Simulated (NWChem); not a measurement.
```tsv
	SMILES	formula	geometry optimised at
A	ClC1=CCC1	C4H5Cl	B3LYP/6-31G* (spherical d)
B	[Se](Br)F	SeBrF	PBE0/def2-SVP
C	[SiH3]B(Cl)Cl	BSiH3Cl2	PBE0/def2-SVP
D	[SiH3]CN[SiH3]	CH9NSi2	PBE0/def2-SVP
```

**Question.** Rank by dipole moment, lowest first, as NWChem gives it at PBE/cc-pVTZ. Flexible species stand in one conformer each, which need not be the lowest.

**Answer.** C (0.27 D), D (0.72 D), B (1.30 D), A (1.71 D)
